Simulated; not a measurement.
Values are calculated unless marked as measured or tabulated.
Rb28+, 9 electrons, occupied as [He] 2p5 3p2 (not the ground configuration).

Code: a radial shooting solver on a logarithmic mesh with Libxc functionals. Model: scalar-relativistic Kohn-Sham, B86b exchange with PBE correlation, spin-polarised, spherical densities, finite nucleus; open shells are filled with parallel spins first (spin-orbit coupling, left out, can overturn this in heavy ions); Fermi nuclear charge, rms radius 4.2036 fm.

Energy parts (hartree):
total: -2195.72075
kinetic: 2258.16079
electron-nucleus: -4660.65458
Hartree: 256.60022
exchange-correlation: -49.82719

Orbitals (lengths in bohr, moments of r in powers of bohr; r(max) is where P^2 peaks):
| orbital | occ. | eigenvalue (hartree) | <r^4> | r(max) | <r> |
|---|---|---|---|---|---|
| 1s up | 1 | -617.5014 | 0.00001218 | 0.02625 | 0.04020 |
| 1s down | 1 | -617.1331 | 0.00001215 | 0.02625 | 0.04018 |
| 2s up | 0 | -130.5561 | 0.001959 | 0.1460 | 0.1707 |
| 2s down | 0 | -129.9157 | 0.001958 | 0.1461 | 0.1707 |
| 2p up | 3 | -123.7143 | 0.001333 | 0.1158 | 0.1473 |
| 2p down | 2 | -122.9762 | 0.001337 | 0.1160 | 0.1475 |
| 3p up | 2 | -50.81366 | 0.04654 | 0.3698 | 0.3910 |
| 3p down | 0 | -49.94888 | 0.04691 | 0.3694 | 0.3913 |
| 3d up | 0 | -48.24814 | 0.02925 | 0.2910 | 0.3412 |
| 3d down | 0 | -47.48842 | 0.02914 | 0.2893 | 0.3404 |

The highest occupied level is 3p up at -1382.7 eV. The configuration is held as typed, so some empty levels lie below it. The electron density at the nucleus is 4.988e+04 e/bohr^3 (large components only). Summed over all electrons, <r^2> = 0.4882 bohr^2, which gives a Langevin (diamagnetic) susceptibility term of -0.387 x 10^-6 cm^3/mol. The spin density at the nucleus is -22.30 e/bohr^3 (1s -22.30).

Cost: the run behind this took 0.07 s (wall time) on one thread (processor not recorded).
